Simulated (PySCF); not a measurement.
**What settings do to a single point of [Sm(MeCN)]3+**

The sound run of [Sm(MeCN)]3+ (singlet in the valence; each metal's 4f electrons, 5 of them, lie in its core potential, out of spins and levels) uses PySCF 2.14.0, RKS r2SCAN, Sm lcecp-1-SVP with ECP51, N def2-SVP, C def2-SVP, H def2-SVP; non-relativistic Hamiltonian with scalar-relativistic core potentials where named; density fitting; no spin-orbit coupling, grid (50, 194), threshold 1e-8 Eh and 55 cycles, at the relaxed geometry:

```xyz
7

Sm    0.0000    0.0000   -0.5071
N     0.0000    0.0000    1.6815
C    -0.0001    0.0000    2.8748
C    -0.0001    0.0000    4.2723
H    -1.0490    0.0000    4.6579
H     0.5244   -0.9084    4.6580
H     0.5244    0.9084    4.6580
```

There Sm1 has a Mulliken charge of 2.36 e and the dipole about the centre of mass is 5.61 D. Each run below changes one thing and starts from free metal ions and neutral atoms unless it says otherwise; with 55 cycles, smearing, a level shift and second-order steps follow where DIIS fails, and their cycles count. Energy shifts count from the sound run. On f atoms grids over 110 angular points are at least (60, 302).

```
                                change    outcome  cycles  energy shift (eV)  largest force component (eV/Å)  charge on Sm1 (e)  dipole about the centre of mass (D)
N2 put 0.5 Å from Sm1, limit 68 cycles  converged      10             723.78                         3764.07               2.14                                17.42
```

Q: One further run converged with energy shift (eV) 0.49, largest force component (eV/Å) 3.86, charge on Sm1 (e) 2.39, dipole about the centre of mass (D) 5.71. Which change was it?
A. all coordinates × 1.05
B. threshold 1e-06
C. start from the bare core Hamiltonian, limit 63 cycles

A: A.

Q: And the other changes listed?

A: 
| change | outcome | cycles | energy shift (eV) | largest force component (eV/Å) | charge on Sm1 (e) | dipole about the centre of mass (D) |
| --- | --- | --- | --- | --- | --- | --- |
| start from the bare core Hamiltonian, limit 63 cycles | converged | 14 | 0.0000 | 0.00 | 2.36 | 5.61 |
| threshold 1e-06 | converged | 10 | 0.0000 | 0.00 | 2.36 | 5.61 |

Unsound on purpose, so not properties of the compound: N2 put 0.5 Å from Sm1, limit 68 cycles.

Forces carry noise of the integration grid, about 0.01 to 0.03 eV/Å.

No frequency check is given that shows the relaxed geometry to be a minimum. An lcecp potential fixes the number of 4f electrons, so in runs with it no electron can move into or out of that shell.

Cost: 6 timed runs behind this (inputs of 7 atoms) took 4.6 to 26 s of wall time each (median 5.4 s), on 2 threads of Arm Neoverse V1. The hosts were shared with other jobs, which can slow a run.
